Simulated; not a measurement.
The numbers below are computed, except where a source is named.
Neutral neodymium, configuration [Xe] 4f4 6s2. Level of theory: Dirac Kohn-Sham, HCTH/407, spin-unpolarised, spherical densities, point nucleus; open shells fill j = l - 1/2 first (a radial shooting solver on a logarithmic mesh with Libxc functionals).

Normalised radial functions P(r) = r R(r) (large component), r in bohr:

| r | 4d5/2 | 5s1/2 |
|---|---|---|
| 0.002908 | 0.0001 | 0.0844 |
| 0.003941 | 0.0002 | 0.1033 |
| 0.005385 | 0.0006 | 0.1233 |
| 0.007356 | 0.0014 | 0.1410 |
| 0.01005 | 0.0033 | 0.1505 |
| 0.01373 | 0.0077 | 0.1435 |
| 0.01876 | 0.0177 | 0.1091 |
| 0.02562 | 0.0392 | 0.0383 |
| 0.03501 | 0.0828 | -0.0672 |
| 0.04782 | 0.1646 | -0.1809 |
| 0.06481 | 0.2967 | -0.2414 |
| 0.08855 | 0.4855 | -0.1753 |
| 0.121 | 0.6777 | 0.0455 |
| 0.1653 | 0.7416 | 0.2969 |
| 0.2258 | 0.5001 | 0.3169 |
| 0.3084 | -0.1127 | -0.0350 |
| 0.4214 | -0.8655 | -0.4623 |
| 0.5757 | -1.3017 | -0.4124 |
| 0.7865 | -1.1643 | 0.2147 |
| 1.066 | -0.6966 | 0.8322 |
| 1.456 | -0.2703 | 0.9491 |
| 1.989 | -0.0639 | 0.6079 |
| 2.718 | -0.0080 | 0.2310 |
| 3.713 | -0.0005 | 0.0504 |
| 5.072 | 0.0000 | 0.0056 |
| 6.929 | 0.0000 | 0.0003 |
| 9.467 | 0.0000 | 0.0000 |
| 12.93 | 0.0000 | 0.0000 |

4d5/2: eigenvalue -115.87 eV, 1 radial node at r = 0.294 bohr, <r> = 0.710 bohr, 90 % of the charge inside 1.07 bohr. 5s1/2: eigenvalue -40.704 eV, 4 radial nodes at r = 0.0290, 0.115, 0.301, 0.718 bohr, <r> = 1.47 bohr, 90 % of the charge inside 2.12 bohr.

Cost: the calculation behind this needed 0.22 s of wall time on one thread (processor not recorded).
